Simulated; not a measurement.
Reactions of BClH₄SeSi (`B[Se][SiH2]Cl`).

Computed with an electronic-structure code on PBE0-D4/def2-TZVP structures; ΔE is electronic, products minus reactants. CCSD(T)/CBS adds triple-zeta CCSD(T) − MP2 to the extrapolated MP2 energy (def2 sets, frozen cores). This one scheme is used for every species. Functionals use def2-TZVPP. B3LYP here is the variant with VWN-RPA as its local correlation; programs differ in this. Elements past krypton have def2 core potentials. For Se, Sn outer-core shells are correlated without core-valence functions, which leaves a few kJ/mol of doubt a bond. Scalar relativity is left out up to krypton. Each species was taken in one conformer, which may not be the lowest.

```tsv
reaction	CCSD(T)/CBS(def2) (eV)
`B[Se][SiH2]Cl` + `B[CH2][SnH2][CH3]` → `B[Se][SiH2]C` + `B[CH2][SnH2][Cl]`	-0.16
`B[Se][SiH2]Cl` + `BN[SiH3]` → `BN([SiH3])[SiH2]Cl` + `B[SeH]`	0.04
`B[Se][SiH2]Cl` + `C[SiH3]` → `B[Se][SiH2]C` + `[SiH3]Cl`	-0.04
`B[Se][SiH2]Cl` + CH₄ → `B[Se]C` + `[SiH3]Cl`	1.11
`B[Se][SiH2]Cl` + `CC1=C(F)C1` → `B[Se][SiH2]F` + `CC1=C(Cl)C1`	-0.79
`B[Se][SiH2]Cl` + `CCF` → `FCC[SiH2]Cl` + `B[SeH]`	0.63
`B[Se][SiH2]Cl` + dimethyl ether → `BCOC` + `Cl[SiH2][SeH]`	?
`B[Se][SiH2]Cl` + `N[SiH]1CN1` → `BN[SiH]1CN1` + `Cl[SiH2][SeH]`	-0.46
`B[Se][SiH2]Cl` + `CNCF` → `BN(C)CF` + `Cl[SiH2][SeH]`	?
`B[Se][SiH2]Cl` + `NC(O)BF` → `B[Se]C(N)O` + `FB[SiH2]Cl`	?
```

Fill in the missing values. (Estimate.)

The program gave: `B[Se][SiH2]Cl` + dimethyl ether → `BCOC` + `Cl[SiH2][SeH]`: +0.96 eV; `B[Se][SiH2]Cl` + `CNCF` → `BN(C)CF` + `Cl[SiH2][SeH]`: -0.54 eV; `B[Se][SiH2]Cl` + `NC(O)BF` → `B[Se]C(N)O` + `FB[SiH2]Cl`: +1.18 eV.

Largest T1 diagnostic: 0.013, for `B[Se]C(N)O`.

Wall-clock times of runs on species here (5 to 13 atoms): PBE0-D4/def2-TZVPP single point (26 runs), 0.25 to 5.5 s each on 2 to 4 threads; CCSD(T)/def2-TZVPP single point (26 runs), 0.55 s to 5.6 min each on 2 to 4 threads, plus one NVIDIA H100 GPU for one of the runs. They ran on various AMD EPYC, Arm Neoverse and Intel Xeon processors (where recorded). Some hosts and some GPUs were shared, and the program was a development build.
